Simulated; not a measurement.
C$_{7}$H$_{7}$+, SMILES `c1ccc[cH+]cc1`: measurement beside calculation (PBE0-D4/def2-TZVP geometry).

Z-matrix (Å, degrees):
```
C
C 1 1.389
C 1 1.389 2 128.6
H 1 1.086 2 115.7 3 -180.0
C 2 1.389 1 128.6 3 0.0
H 2 1.086 1 115.7 3 180.0
C 3 1.389 1 128.6 2 0.0
H 3 1.086 1 115.7 2 -180.0
C 5 1.389 2 128.6 1 -0.0
H 5 1.086 2 115.7 1 180.0
C 7 1.389 3 128.6 1 -0.0
H 7 1.086 3 115.7 1 180.0
H 9 1.086 5 115.7 2 -180.0
H 11 1.086 7 115.7 3 -180.0
```

Measured: 1530 cm⁻¹ (nu16+ (e3') in-plane C-C stretch, cation ground state, threshold photoelectron spectroscopy); 970 cm⁻¹ (nu2+ (a1') ring breathing, cation ground state; weak band with uncertain maximum, threshold photoelectron spectroscopy); 3035 cm⁻¹ (main C-H stretch transition, on-resonance excitation wavenumber (source linewidth about 6 cm-1), inelastic recoil spectroscopy with mid-IR OPO); 3042 cm⁻¹ (IR-active asymmetric C-H stretch, fundamental, single-molecule infrared tagging spectroscopy); 3074 cm⁻¹ (unassigned band, unresolved in earlier ensemble tagging experiment, infrared tagging spectroscopy (earlier work)). Source: Photoionisation of the tropyl radical, 2013 (pmc:3629033); Non-destructive inelastic recoil spectroscopy of a single molecular ion: a versatile tool toward precision action spectroscopy, 2023 (arxiv:2307.11977); Single molecule infrared spectroscopy in the gas phase, 2023 (pmc:10499601).

Harmonic PBE0-D4 wavenumbers (cm⁻¹, unscaled): 216, 216, 435, 435, 565, 565, 658, 892, 893, 893, 898, 898, 1023, 1024, 1065, 1065, 1087, 1087, 1256, 1256, 1305, 1305, 1437, 1516, 1516, 1585, 1585, 1646, 1646, 3184, 3184, 3194, 3194, 3204, 3204, 3209. Fundamentals include anharmonicity and usually lie a few per cent under these; harmonic values from spectra compare directly.

Wall-clock times of runs on this molecule (14 atoms): PBE0-D4/def2-TZVP relaxation, 21 s; PBE0-D4/def2-TZVP vibrational analysis, 5.2 min. They ran on 4 threads of Arm Neoverse V2. The hosts were shared with other jobs. The program was a development build.
